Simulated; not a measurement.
All-electron atom: Pr II in [Xe] 4f3 6s1. Method: Dirac Kohn-Sham, PBE, spin-unpolarised, spherical densities, point nucleus; open shells are shared between the two j in proportion to 2j + 1; computed with a radial shooting solver on a logarithmic mesh with Libxc functionals.

Normalised radial functions P(r) = r R(r) (large component), r in bohr:

r	4f7/2
0.004568	0.0000
0.007266	0.0000
0.01146	0.0000
0.01823	0.0001
0.02877	0.0007
0.04539	0.0035
0.07218	0.0161
0.1139	0.0611
0.1797	0.1890
0.2858	0.4544
0.4509	0.7777
0.7171	0.9217
1.131	0.7620
1.785	0.4755
2.839	0.2228
4.479	0.0795
7.067	0.0170
11.24	0.0013

4f7/2: eigenvalue -6.876 eV, 0 radial nodes, <r> = 1.18 bohr, 90 % of the charge inside 2.12 bohr.

The calculation behind this took 0.17 s on one thread (processor not recorded).
